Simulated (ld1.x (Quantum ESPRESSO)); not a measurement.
# U: TM semilocal pseudisation with BLYP, scalar-relativistic reference atom.

uranium (U), norm-conserving Troullier–Martins (semilocal form), made with ld1.x (Quantum ESPRESSO) 7.5 (BLYP, scalar-relativistic). Core [Xe] 4f14 5d10, reference 5f3 6s2 6p6 6d1 7s1 7p0 (charge +1). Waves: 6s (bound): rc 1.75 bohr; 6p (bound): rc 2.60 bohr; 6d (bound): rc 4.05 bohr; 5f (bound): rc 1.20 bohr. Local part: the f channel. Core correction: Bessel-smoothed model core, default radius (core density twice the valence density).

Occupied shells without a wave of their own: 7s. They enter only through the test configuration that unscreens the potential, and ld1.x also counts them in the model core charge.

Poles of the logarithmic derivatives, all-electron (AE) and pseudo (PS). s: poles at -0.2, 3.0 (AE) and -0.2, 2.7 (PS) Ry. p: poles at -2.1, 0.6, 4.1 (AE) and -2.1, 0.5, 3.4 (PS) Ry. d: poles at -0.4, 2.0 (AE) and -0.4, 1.9 (PS) Ry. f: poles at -0.7, 1.2, 4.1 (AE) and -0.7, 1.2, 4.1 (PS) Ry. Test radius 4.41 bohr.

- Cutoffs needed: 120 Ry and 160 Ry (the cutoffs (Ry, on a coarse ladder) from which the occupation-weighted sum of valence levels, in a spherical-Bessel basis at the reference potential, stays within 10 and 1 mRy of its value at 400 Ry)
- Ghost test: no extra level below or beside the all-electron valence levels (s, p, d, f tested); the semilocal form is local in each channel, so this says nothing of the separable form that plane-wave codes build from it (spherical-Bessel basis up to 400 Ry, 20 bohr box)
- Configuration tests: 1 of 7 tests not solved or not reliable; not counted: 5f3 6s2 6p6 6d1 7s0 7p2 (solver errors, printed error -20.7 eV)

ld1.x takes every shell without a wave as core, so the model core holds the 7s electrons as well and exchange and correlation see them twice. This cancels in the reference configuration, but the file is broken for other ones, and its errors say nothing about a proper core correction.

Cost: the run behind this needed 2 s on one thread (processor not recorded).
